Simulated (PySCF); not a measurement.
Isomers of C5H13OPSi, one conformer each; single-point electronic energies without zero-point terms and without any empirical dispersion term.

Level: PBE0/pcSseg-1 in PySCF, non-relativistic, each on one gas-phase PBE0-D3(BJ)/def2-SVP geometry that isn't relaxed in the solvent. The solvent is an IEF-PCM continuum (cavity from Bondi-type radii × 1.2). Only the electrostatic response of the medium enters.

```json
{"isomer": "`C1[Si@H](C)CC[P@@H](=O)C1`", "relative energy, gas (kcal/mol)": "0.0", "dipole (D)": "4.93"}
{"isomer": "`C[SiH2]P1CCOCC1`", "relative energy, gas (kcal/mol)": "27.2", "dipole (D)": "0.91"}
{"isomer": "`[SiH3]CP1CCOCC1`", "relative energy, gas (kcal/mol)": "37.1", "dipole (D)": "0.85"}
```

Question: How do the relative energies look in chloroform (ε = 4.711)?

Answer: 
| isomer | relative energy, solvent (kcal/mol) | E(solvent) − E(gas) (kcal/mol) | dipole in solvent (D) |
| --- | --- | --- | --- |
| `C1[Si@H](C)CC[P@@H](=O)C1` | 0.0 | -7.3 | 5.87 |
| `C[SiH2]P1CCOCC1` | 31.1 | -3.3 | 1.11 |
| `[SiH3]CP1CCOCC1` | 41.0 | -3.4 | 1.12 |

The order is unchanged. Conformers: `[CH3:1][Si@H:2]1[CH2:3][CH2:4][P@H:5](=[O:6])[CH2:7][CH2:8]1` with C1–Si2–C3–C4 173°, Si2–C3–C4–P5 -58°, C3–C4–P5–O6 -176°, C4–P5–C7–C8 -57°; `[CH3:1][SiH2:2][P:3]1[CH2:4][CH2:5][O:6][CH2:7][CH2:8]1` with C1–Si2–P3–C4 168°, Si2–P3–C4–C5 -153°, P3–C4–C5–O6 63°, C4–C5–O6–C7 -68°, C5–O6–C7–C8 68°; `[SiH3:1][CH2:2][P:3]1[CH2:4][CH2:5][O:6][CH2:7][CH2:8]1` with Si1–C2–P3–C4 -171°, C2–P3–C4–C5 156°, P3–C4–C5–O6 -64°, C4–C5–O6–C7 67°, C5–O6–C7–C8 -66°. `C1[Si@H](C)CC[P@@H](=O)C1` gains most from the continuum, and it has the largest gas-phase dipole. The gains span 4.0 kcal/mol, the gas-phase energies 37.1 kcal/mol.

Timing: 6 timed runs behind this (PBE0/pcSseg-1 NMR shielding; inputs of 21 atoms) took 30 to 86 s of wall time each (median 37 s), on one thread of various AMD EPYC and Arm Neoverse processors. The hosts were shared with other jobs, which can slow a run.
